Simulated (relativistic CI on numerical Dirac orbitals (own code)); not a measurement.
## Slater and spin-orbit integrals, Pu XL

These numbers are calculated, not measured: Dirac-Coulomb-Breit CI, KLI orbitals optimised for each configuration, QED by a radiative potential, unscaled Slater integrals (own radial code, finite nucleus).

Slater integrals F^k, G^k are unscaled and averaged over j, outside the closed core [Ar] 3d10; ζ comes from projecting the Hamiltonian with its Breit term on Σ l·s of the shell.

- 4s²4p⁶4d¹⁰4f⁹: F^2(4f,4f) = 340370, F^4(4f,4f) = 222180, F^6(4f,4f) = 162580, ζ(4f) = 33263 cm⁻¹; <r>(4f) = 0.3091, <r^2>(4f) = 0.1093 (bohr units).
- 4s²4p⁶4d⁹4f¹⁰: ζ(4d) = 170850, F^2(4f,4f) = 339880, F^4(4f,4f) = 221840, F^6(4f,4f) = 162320, F^2(4d,4f) = 306910, F^4(4d,4f) = 199400, G^1(4d,4f) = 319750, G^3(4d,4f) = 218580, G^5(4d,4f) = 159990, ζ(4f) = 33038 cm⁻¹; <r>(4d) = 0.327, <r^2>(4d) = 0.1225, <r>(4f) = 0.3095, <r^2>(4f) = 0.1096 (bohr units).
- 4s²4p⁶4d¹⁰4f⁷5s²: F^2(4f,4f) = 345500, F^4(4f,4f) = 225750, F^6(4f,4f) = 165260, ζ(4f) = 34368 cm⁻¹; <r>(4f) = 0.3053, <r^2>(4f) = 0.1065 (bohr units).

Averages of the first 7 configurations, taken without configuration mixing, which lowers the lowest level and can move excited configurations by several eV; other configurations of the list can lie among them:

```csv
Configuration,Parity,States,Average energy above the lowest level (eV)
4s²4p⁶4d¹⁰4f⁹,odd,2002,44.1
4s²4p⁶4d⁹4f¹⁰,even,10010,420.3
4s²4p⁶4d¹⁰4f⁷5s²,odd,3432,634.6
4s²4p⁵4d¹⁰4f¹⁰,odd,6006,821.3
4s4p⁶4d¹⁰4f¹⁰,even,2002,1182.3
4p⁶4d¹⁰4f¹¹,odd,364,2324.2
4p⁶4d¹⁰4f¹⁰5s,even,2002,2613.9
```

Timing: the calculation behind this took 1.2 s of wall time on one thread (processor not recorded).
